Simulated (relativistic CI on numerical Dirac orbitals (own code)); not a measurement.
# Calculated levels, Sg XVI

Calculated at this level of theory: Dirac-Coulomb-Breit CI, KLI orbitals optimised for each configuration, QED by a radiative potential, unscaled Slater integrals (own radial code, finite nucleus).

Configurations in the expansion (outside the closed core [Xe] 4f14 5d10 6p6): 5f⁵6s², 5f⁷, 5f⁶6s, 5f⁴6s²7s, 5f⁶7s, 5f⁴6s²7p, 5f³6s²7s², 5f⁵7s². Levels of other configurations are missing.

The lowest level is 5f⁵6s² ⁴G°5/2, with 36 % of that term; Hund's rules for 5f⁵6s² give ⁶H° with J = 5/2, of which the calculation keeps J, while another term leads.

```csv
No.,Configuration,Term,J,E (cm⁻¹),%,Lifetime (s),jj configuration (%)
1,5f⁵6s²,⁴G°,5/2,0.0,36,,5f5/2^5 (84)
2,5f⁵6s²,⁶H°,7/2,24069.4,58,1.42e-03,5f5/2^4 5f7/2 (87)
3,5f⁵6s²,⁶H°,5/2,29840.5,29,1.52e-03,5f5/2^4 5f7/2 (79)
4,5f⁵6s²,⁶F°,3/2,32215.5,44,2.76e-03,5f5/2^4 5f7/2 (91)
5,5f⁵6s²,⁶F°,1/2,36192.8,58,1.95e-01,5f5/2^4 5f7/2 (78)
6,5f⁵6s²,⁶H°,9/2,38606.7,58,5.51e-03,5f5/2^4 5f7/2 (58)
7,5f⁵6s²,²L°,15/2,44347.9,24,,5f5/2^4 5f7/2 (94)
8,5f⁵6s²,⁶H°,11/2,45753.8,36,6.02e-02,5f5/2^4 5f7/2 (67)
9,5f⁵6s²,⁶F°,7/2,46992.5,40,3.10e-03,5f5/2^4 5f7/2 (53)
10,5f⁵6s²,⁴I°,13/2,49257.0,25,3.47e-01,5f5/2^4 5f7/2 (74)
11,5f⁵6s²,⁶F°,9/2,56420.3,29,8.32e-03,5f5/2^4 5f7/2 (59)
12,5f⁵6s²,⁶F°,5/2,61930.2,46,7.80e-04,5f5/2^3 5f7/2^2 (64)
13,5f⁵6s²,⁴G°,11/2,64957.8,26,4.86e-03,5f5/2^4 5f7/2 (48)
14,5f⁵6s²,⁴I°,9/2,67107.4,37,5.90e-04,5f5/2^3 5f7/2^2 (75)
15,5f⁵6s²,⁴P°,5/2,67373.6,18,5.79e-04,5f5/2^3 5f7/2^2 (65)
16,5f⁵6s²,⁴F°,3/2,68898.0,54,6.90e-04,5f5/2^3 5f7/2^2 (87)
17,5f⁵6s²,⁴M°,15/2,69044.0,33,1.62e-03,5f5/2^3 5f7/2^2 (89)
18,5f⁵6s²,⁴K°,11/2,70518.6,36,1.26e-03,5f5/2^3 5f7/2^2 (65)
19,5f⁵6s²,⁶H°,13/2,71361.1,39,1.63e-03,5f5/2^3 5f7/2^2 (70)
20,5f⁵6s²,⁶P°,3/2,74574.6,37,4.31e-03,5f5/2^4 5f7/2 (58)
21,5f⁵6s²,²P°,1/2,74578.0,62,6.97e-04,5f5/2^3 5f7/2^2 (76)
22,5f⁵6s²,⁴H°,7/2,77062.1,34,9.80e-04,5f5/2^3 5f7/2^2 (74)
23,5f⁵6s²,⁴M°,17/2,77099.4,58,1.56e-03,5f5/2^3 5f7/2^2 (97)
24,5f⁵6s²,⁴G°,7/2,80320.4,31,7.09e-04,5f5/2^3 5f7/2^2 (62)
25,5f⁵6s²,⁴I°,9/2,84694.6,27,1.31e-03,5f5/2^3 5f7/2^2 (60)
26,5f⁵6s²,⁴G°,9/2,85052.0,27,1.52e-03,5f5/2^3 5f7/2^2 (76)
27,5f⁵6s²,⁴L°,15/2,85485.0,52,2.30e-03,5f5/2^3 5f7/2^2 (90)
28,5f⁵6s²,⁴M°,19/2,87174.1,42,4.73e-02,5f5/2^3 5f7/2^2 (87)
29,5f⁵6s²,⁴H°,11/2,88187.9,26,2.41e-03,5f5/2^3 5f7/2^2 (78)
30,5f⁵6s²,²F°,5/2,88405.4,23,7.86e-04,5f5/2^3 5f7/2^2 (45)
31,5f⁵6s²,²N°,21/2,89715.0,45,5.23e+00,5f5/2^3 5f7/2^2 (93)
32,5f⁵6s²,⁴K°,13/2,90141.3,56,2.56e-03,5f5/2^3 5f7/2^2 (87)
33,5f⁵6s²,²M°,17/2,90916.6,46,2.13e-01,5f5/2^3 5f7/2^2 (95)
34,5f⁵6s²,⁴P°,3/2,91271.3,29,1.56e-03,5f5/2^3 5f7/2^2 (59)
35,5f⁵6s²,⁴F°,5/2,92111.9,48,1.27e-03,5f5/2^3 5f7/2^2 (73)
36,5f⁵6s²,⁴I°,13/2,92429.2,33,1.75e-03,5f5/2^3 5f7/2^2 (90)
37,5f⁵6s²,⁶P°,7/2,93161.4,32,1.69e-03,5f5/2^3 5f7/2^2 (64)
38,5f⁵6s²,⁴F°,9/2,96108.8,26,1.00e-03,5f5/2^3 5f7/2^2 (77)
39,5f⁵6s²,²I°,11/2,97314.6,27,1.39e-03,5f5/2^3 5f7/2^2 (44)
40,5f⁵6s²,²K°,15/2,98617.4,29,9.96e-04,5f5/2^3 5f7/2^2 (54)
41,5f⁵6s²,⁴G°,5/2,99046.3,33,6.15e-04,5f5/2^3 5f7/2^2 (79)
42,5f⁵6s²,⁴G°,7/2,101877.3,39,7.38e-04,5f5/2^3 5f7/2^2 (69)
43,5f⁵6s²,⁴I°,11/2,102419.0,36,5.29e-04,5f5/2^2 5f7/2^3 (53)
44,5f⁵6s²,²D°,3/2,103976.4,22,1.54e-03,5f5/2^3 5f7/2^2 (86)
45,5f⁵6s²,⁴I°,11/2,104827.2,30,8.90e-04,5f5/2^3 5f7/2^2 (64)
```

Energies count from the lowest computed level; ° marks odd parity; lifetimes are radiative, by E1, M1, E2, M2 decay to levels of this space only; some are left blank where a channel outside the calculation adds to the decay or the decay crosses a small, uncertain gap. Filled j subshells are mostly left out of the jj labels.

The mean weight of the leading LS term, summed over parents, in these 45 levels is 37 %, and that of the leading jj configuration (from the same eigenvectors) 73 %, so jj coupling describes them better and the LS labels are nominal.

At this charge energies of transitions that change n are usually good to better than 1 %, and those within a shell (Δn = 0) to a few per cent. Terms inside the open d or f shell come out 10 to 20 % too wide with unscaled integrals. Levels and lines within the n = 5 or 6 shells can be off by up to 10 % or somewhat more, and those that change n by about 2 %, since core polarisation is missing.

LS names give the leading component of a level, which can be under half, so a name can repeat, a term be missing and a line seem to break the LS rules.

Timing: the run behind this needed 2.6 s (wall time) on one thread (processor not recorded).
